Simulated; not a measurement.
Consider the formal exchange of groups at the Si–N bond: `N[SiH](O)BO` + CH₄ → `C[SiH](O)BO` + NH₃.

Computed with an electronic-structure code on PBE0-D4/def2-TZVP structures; ΔE is electronic, products minus reactants. CCSD(T)/CBS is the MP2 limit (def2-TZVPP, def2-QZVPP) plus CCSD(T) − MP2 in def2-TZVPP, frozen cores. This one scheme is used for every species. DFT in def2-TZVPP. B3LYP here is the variant with VWN-RPA as its local correlation; programs differ in this. Each species was taken in one conformer, which may not be the lowest.

`N[SiH](O)BO`:

Cartesian coordinates in Å:
```
N 0.373 1.101 -1.435
Si 0.334 0.732 0.242
O -0.948 1.330 1.112
B 0.358 -1.291 0.405
O -0.844 -1.901 0.574
H 0.621 2.023 -1.756
H -0.241 0.644 -2.088
H 1.513 1.426 0.819
H -1.726 0.771 1.140
H 1.349 -1.975 0.352
H -0.789 -2.860 0.636
```

CH₄:

```xyz
5

C     0.000    0.000    0.000
H    -1.084   -0.086   -0.064
H     0.419   -0.945    0.345
H     0.261    0.792    0.702
H     0.404    0.239   -0.983
```

`C[SiH](O)BO`:

Cartesian coordinates in Å:
```
C 0.986 -0.565 -1.350
Si -0.316 -0.645 -0.021
O 0.181 -1.823 1.042
B -0.618 1.123 0.934
O -0.435 2.273 0.242
H 1.083 -1.527 -1.859
H 1.958 -0.301 -0.927
H 0.720 0.192 -2.091
H -1.623 -1.045 -0.643
H -0.345 -1.946 1.832
H -0.974 1.197 2.088
H -0.617 3.067 0.753
```

NH₃:

Z-matrix (Å, degrees):
```
N
H 1 1.013
H 1 1.013 2 107.1
H 1 1.013 2 107.1 3 -114.5
```

```tsv
level	ΔE (kcal/mol)	difference from CCSD(T)/CBS
PBE-D4	15.0	-1.1
r2SCAN-D4	16.1	0.0
PBE0-D4	15.3	-0.8
B3LYP-D4	16.8	0.7
ωB97M-V	16.3	0.2
PBE	15.0	-1.1
r2SCAN	16.1	0.0
B3LYP	16.8	0.7
HF/def2-TZVPP	17.9	1.8
SCS-MP2/def2-TZVPP	16.9	0.8
CCSD/def2-TZVPP	16.2	0.1
HF/def2-QZVPP	17.9	1.8
MP2/def2-QZVPP	16.7	0.6
SCS-MP2/def2-QZVPP	16.9	0.8
HF/CBS(def2)	17.9	1.8
CCSD/CBS(def2)	16.2	0.1
CCSD(T)/CBS	16.1	0
```

Largest T1 diagnostic among the species: 0.013.

In def2-TZVPP, CCSD(T) changes the Hartree–Fock value by −1.8 kcal/mol (the triples alone add −0.1 kcal/mol) and MP2 changes it by −1.2 kcal/mol.

CCSD(T)/CBS has its own doubt, a few kJ/mol and more with outer-core shells, so smaller differences from it don't rank the levels.

Wall-clock times of runs on species here (4 to 12 atoms): B97M-V/def2-TZVPP single point (3 runs), 1 to 9.5 s each on 2 to 4 threads; PBE-D4/def2-TZVPP single point (4 runs), 0.3 to 2.5 s each on 2 to 4 threads; r2SCAN-D4/def2-TZVPP single point (4 runs), 0.6 to 4.9 s each on 2 to 4 threads; CCSD(T)/def2-QZVPP single point (2 runs), 4.8 to 10 s each on 2 threads; MP2/def2-QZVPP single point (2 runs), 23 to 24 s each on 4 threads; CCSD(T)/def2-TZVPP single point (4 runs), 0.55 s to 3.1 min each on 2 to 4 threads. They ran on various AMD EPYC and Arm Neoverse processors (where recorded). Some hosts were shared, so the times are rough. The program was a development build.
